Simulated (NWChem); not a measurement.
# GaH₂OCl₂F; SMILES of its parts O.[F][Ga]([Cl])[Cl]

```xyz
7

Ga    -0.1476    -0.1090     0.1602
F     -1.4364    -0.2495     1.3560
Cl     0.5848     1.8795    -0.2111
Cl     1.1067    -1.8064    -0.1387
O     -1.6104    -0.1318    -1.2999
H     -1.6329     0.7233    -1.7559
H     -2.4255    -0.1903    -0.7741
```
Atoms are numbered in this order, from 1.

Level: PBE0/def2-SVP (NWChem), optimised geometry, unscaled harmonic frequencies. 

```csv
frequency (cm⁻¹),IR intensity (km/mol)
102,0.8
112,5.0
124,6.1
167,14.8
182,65.6
259,70.6
357,14.6
395,20.4
458,80.0
571,334.1
658,9.6
708,83.3
1600,89.4
3772,101.1
3872,178.6
```

| Item | Value |
|---|---|
| zero-point energy | 19.1 kcal/mol |
| thermal correction to the enthalpy at 298.15 K (with zero-point energy) | 24.7 kcal/mol |
| heat capacity Cv | 24.5 cal/(mol K) |
| entropy at 298.15 K and 1 atm (symmetry number 1) | 90.1 cal/(mol K) |
| dipole moment | 4.46 D |

Rigid rotor and harmonic oscillator.
